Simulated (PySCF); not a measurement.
# [Cr(NCH)6]2+: what the settings change

[Cr(NCH)6]2+: Cr(II) (d4), charge +2. The structure is a PBE0-D3(BJ)/def2-SVP, IEF-PCM water geometry optimised for multiplicity 5; coordination octahedral, point group C1, metal–donor distances 2.08–2.39 Å.

```
19

Cr    0.0000    0.0000    0.0000
N    -0.0033   -0.0001    2.3898
C     0.0097    0.0235    3.5397
H     0.0230    0.0476    4.6256
N    -0.0028   -0.0042   -2.3888
C     0.0028   -0.0058   -3.5390
H     0.0106   -0.0078   -4.6252
N     2.0822    0.0033   -0.0022
C     3.2302    0.0109   -0.0157
H     4.3178    0.0185   -0.0316
N    -2.0831    0.0039   -0.0018
C    -3.2311    0.0120   -0.0013
H    -4.3188    0.0204   -0.0012
N    -0.0007    2.0840    0.0024
C    -0.0055    3.2320    0.0092
H    -0.0103    4.3197    0.0171
N    -0.0001   -2.0845   -0.0012
C    -0.0026   -3.2325   -0.0037
H    -0.0062   -4.3202   -0.0055
```

Method (PySCF 2.14, density fitting): CASSCF(4,5) with orbitals averaged over all microstates of the shell, strongly contracted NEVPT2 on the averaged canonical orbitals; basis x2c-TZVPall on the metal, x2c-SVPall elsewhere; spin-free X2C; IEF-PCM water; spin-orbit coupling by state interaction with the mean-field operator over all roots.

Base run: NEVPT2 ground state 5Eg-like, next 5Eg-like at 8009, then 3T1g-like at 9748 cm⁻¹, 10Dq(CASSCF) 11746, B(CASSCF) 963, ζ 230 cm⁻¹, D -2.05 cm⁻¹, g 1.978 1.996 1.996, μeff(300 K) 4.88 μB.

(1) What happens with orbitals averaged over the highest spin alone?

NEVPT2 lifts 5T2g-like from 13770 to 16868 cm⁻¹; on the d shell alone it tends to overshoot states that fill the eg-type orbitals.

## Answers

(1) NEVPT2 ground state 5Eg-like, next 5Eg-like at 7797, then 3T1g-like at 10418 cm⁻¹, 10Dq(CASSCF) 11831, B(CASSCF) 996, ζ 237 cm⁻¹, D -2.12 cm⁻¹, g 1.975 1.995 1.995, μeff(300 K) 4.88 μB.

Cost: of two timed runs behind this (inputs of 19 atoms), the shorter took 60 s of wall time and the longer 72 s, on one thread of Arm Neoverse V1. The hosts were shared with other jobs.
